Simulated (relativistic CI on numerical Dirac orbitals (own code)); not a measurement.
# Line list: Forbidden lines, Ds51+

These numbers are calculated, not measured: Dirac-Coulomb-Breit CI, KLI orbitals optimised for each configuration, model QED, unscaled Slater integrals (own radial code, finite nucleus).

Configuration list (outside the closed core [Ar] 3d10): 4s²4p⁶4d¹⁰4f¹³, 4s²4p⁶4d⁹4f¹⁴, 4s²4p⁶4d¹⁰4f¹²5s, 4s²4p⁶4d¹⁰4f¹¹5s², 4s²4p⁶4d¹⁰4f¹²5p, 4s²4p⁵4d¹⁰4f¹⁴, 4s²4p⁶4d¹⁰4f¹¹5s5p, 4s²4p⁶4d⁹4f¹³5s, 4s²4p⁶4d¹⁰4f¹²5d, 4s²4p⁶4d⁹4f¹²5s², 4s²4p⁶4d¹⁰4f¹¹5s5d, 4s²4p⁶4d⁸4f¹⁴5s, 4s4p⁶4d¹⁰4f¹⁴, 4s²4p⁶4d¹⁰4f¹²5f, 4s²4p⁶4d⁹4f¹³5p, 4s²4p⁶4d⁸4f¹⁴5p. Levels of other configurations are missing.

```csv
λ vac (Å),Lower,Upper,Type,A (s⁻¹),gf,Branching (%)
14.557,4s²4p⁶4d¹⁰4f¹³ ²F°5/2 [2],4s²4p⁶4d¹⁰4f¹¹5s² ²G°7/2 [120],E2,9.67e+04,2.46e-08,3.9
14.743,4s²4p⁶4d¹⁰4f¹³ ²F°7/2 [1],4s²4p⁶4d¹⁰4f¹¹5s² ²D°5/2 [96],E2,1.47e+05,2.88e-08,7.1
14.903,4s²4p⁶4d¹⁰4f¹³ ²F°7/2 [1],4s²4p⁶4d¹⁰4f¹¹5s² ²H°11/2 [91],E2,6.10e+04,2.44e-08,4.6
267.62,4s²4p⁶4d¹⁰4f¹²5s ⁴H13/2 [3],4s²4p⁶4d¹⁰4f¹²5s ²I13/2 [18],M1,1.09e+05,1.63e-05,n/a
279.82,4s²4p⁶4d¹⁰4f¹²5s ²H11/2 [4],4s²4p⁶4d¹⁰4f¹²5s ²I11/2 [19],M1,1.02e+05,1.43e-05,n/a
319.73,4s²4p⁶4d¹⁰4f¹²5s ⁴F5/2 [14],4s²4p⁶4d¹⁰4f¹²5s ²D3/2 [24],M1,5.01e+05,3.07e-05,9.5
339.20,4s²4p⁶4d¹⁰4f¹²5s ⁴H11/2 [10],4s²4p⁶4d¹⁰4f¹²5s ²H9/2 [23],M1,5.46e+05,9.42e-05,59.2
344.85,4s²4p⁶4d¹⁰4f¹²5s ⁴F9/2 [5],4s²4p⁶4d¹⁰4f¹²5s ²F7/2 [15],M1,2.39e+05,3.41e-05,7.6
353.39,4s²4p⁶4d¹⁰4f¹²5s ⁴H9/2 [11],4s²4p⁶4d¹⁰4f¹²5s ⁴H7/2 [22],M1,5.10e+05,7.64e-05,40.6
356.64,4s²4p⁶4d¹⁰4f¹²5s ⁴F9/2 [5],4s²4p⁶4d¹⁰4f¹²5s ²G9/2 [13],M1,1.92e+05,3.65e-05,41.5
361.08,4s²4p⁶4d¹⁰4f¹³ ²F°7/2 [1],4s²4p⁶4d¹⁰4f¹³ ²F°5/2 [2],M1,3.24e+05,3.80e-05,100.0
361.40,4s²4p⁶4d¹⁰4f¹²5s ⁴H13/2 [3],4s²4p⁶4d¹⁰4f¹²5s ⁴H11/2 [10],M1,4.77e+05,1.12e-04,95.3
363.09,4s²4p⁶4d¹⁰4f¹²5s ²F7/2 [6],4s²4p⁶4d¹⁰4f¹²5s ⁴F5/2 [14],M1,3.27e+05,3.87e-05,n/a
363.66,4s²4p⁶4d¹⁰4f¹²5s ⁴F9/2 [5],4s²4p⁶4d¹⁰4f¹²5s ⁴F7/2 [12],M1,1.03e+05,1.63e-05,9.6
367.04,4s²4p⁶4d¹⁰4f¹²5s ²D3/2 [8],4s²4p⁶4d¹⁰4f¹²5s ⁴F3/2 [17],M1,2.65e+05,2.14e-05,n/a
367.06,4s²4p⁶4d¹⁰4f¹²5s ²D5/2 [7],4s²4p⁶4d¹⁰4f¹²5s ⁴P5/2 [16],M1,2.61e+05,3.17e-05,21.0
368.49,4s²4p⁶4d¹⁰4f¹²5s ²G9/2 [13],4s²4p⁶4d¹⁰4f¹²5s ²H9/2 [23],M1,1.36e+05,2.76e-05,14.7
376.84,4s²4p⁶4d¹⁰4f¹¹5s² ⁴I°15/2 [89],4s²4p⁶4d¹⁰4f¹¹5s² ⁴I°13/2 [103],M1,5.68e+05,1.69e-04,73.8
379.53,4s²4p⁶4d¹⁰4f¹²5s ²F7/2 [6],4s²4p⁶4d¹⁰4f¹²5s ⁴F7/2 [12],M1,1.52e+05,2.63e-05,14.1
385.89,4s²4p⁶4d¹⁰4f¹²5s ²H11/2 [4],4s²4p⁶4d¹⁰4f¹²5s ⁴H9/2 [11],M1,4.16e+05,9.29e-05,89.6
```

Terms are leading LS components. Brackets give the number of a level in order of energy, since labels repeat. The list gives strong lines, with weight on those to low levels, among the lowest 200 of 1940 levels, so that lines to higher ones, which can be the strongest, are missing. Levels whose partners in the same complex of configurations lie outside the list can be far off, and so can their lines. Rates are taken at the computed energies, electric ones in the length gauge.

At this charge energies of transitions that change n are usually good to better than 1 %, and those within a shell (Δn = 0) to a few per cent.

LS names give the leading component of a level, which can be under half, so a name can repeat, a term be missing and a line seem to break the LS rules.

Run time: the calculation behind this took 2.6 s (wall time) on one thread (processor not recorded).
